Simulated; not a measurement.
The indium ion In4+, 45 electrons, occupied as [Ar] 3d10 4s2 4p5.5 4d9 4f0.5 (fractional occupations, a model configuration).

Calculated with a radial shooting solver on a logarithmic mesh with Libxc functionals: scalar-relativistic Kohn-Sham, PBEsol, spin-polarised, spherical densities, point nucleus; open shells are filled with parallel spins first (spin-orbit coupling, left out, can overturn this in heavy ions).

Energy parts (hartree):
| part | energy |
|---|---|
| total | -5872.95528 |
| kinetic | 6121.29975 |
| electron-nucleus | -14115.32805 |
| Hartree | 2276.11886 |
| exchange-correlation | -155.04583 |

Orbitals (lengths in bohr, moments of r in powers of bohr):
\begin{tabular}{lrrr}
orbital & occ. & eigenvalue (hartree) & <r^4> \\ \hline
1s up & 1 & -1021.491 & 3.722e-06 \\
1s down & 1 & -1021.486 & 3.722e-06 \\
2s up & 1 & -154.6997 & 0.0006521 \\
2s down & 1 & -154.6871 & 0.0006520 \\
2p up & 3 & -139.0886 & 0.0004683 \\
2p down & 3 & -139.0765 & 0.0004682 \\
3s up & 1 & -30.98711 & 0.02955 \\
3s down & 1 & -30.97636 & 0.02952 \\
3p up & 3 & -25.87554 & 0.03136 \\
3p down & 3 & -25.86351 & 0.03131 \\
3d up & 5 & -17.93556 & 0.02895 \\
3d down & 5 & -17.92078 & 0.02889 \\
4s up & 1 & -6.36530 & 0.9447 \\
4s down & 1 & -6.30838 & 0.9459 \\
4p up & 3 & -4.82152 & 1.348 \\
4p down & 2.5 & -4.76487 & 1.353 \\
4d up & 5 & -2.56460 & 3.298 \\
4d down & 4 & -2.51086 & 3.345 \\
4f up & 0.5 & -0.72655 & 135.2 \\
\end{tabular}

The highest occupied level is 4f up at -19.770 eV. Summed over all electrons, <r^2> = 26.11 bohr^2, which gives a Langevin (diamagnetic) susceptibility term of -20.7 x 10^-6 cm^3/mol. Spin moment in Bohr magnetons: 2.

The calculation behind this needed 0.27 s of wall time on one thread (processor not recorded).
